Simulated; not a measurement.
Fractional charge and spin in the 6d shell of dubnium: the spin-up occupation runs from 0 to 1 and the spin-down occupation from 0 to 1; the fullest corner is Db3+, [Rn] 5f14 6d(up 1, down 1). All-electron calculation, scalar-relativistic Kohn-Sham, PBE, spin-polarised, spherical densities, point nucleus. Program: a radial shooting solver on a logarithmic mesh with Libxc functionals. Energy (eV) above the fullest corner. The planes named below are the two flat planes that join the four corners, with an edge along up + down = one added electron.

down \ up       0    0.25     0.5    0.75       1
0          76.411  64.364  53.020  42.373  32.414
0.25       64.364  53.078  42.484  32.574  23.339
0.5        53.020  42.484  32.626  23.441  14.918
0.75       42.373  32.574  23.441  14.967   7.142
1          32.414  23.339  14.918   7.142   0.000

Corners above the fullest one (they belong to Db4+ and the next ion): (up 1, down 0) 32.414 eV, (up 0, down 1) 32.414 eV, (up 0, down 0) 76.411 eV. With half an added electron in each spin the energy lies 0.213 eV from the planes, and with half an added electron in spin up alone -1.392 eV. The planes are only a guide here: the flat-plane condition holds for ground states with one frontier orbital, while this shell is degenerate and averaged over m.

Run times: 15 timed runs behind this took 0.52 to 0.55 s of wall time each (median 0.52 s), on one thread (processor not recorded).
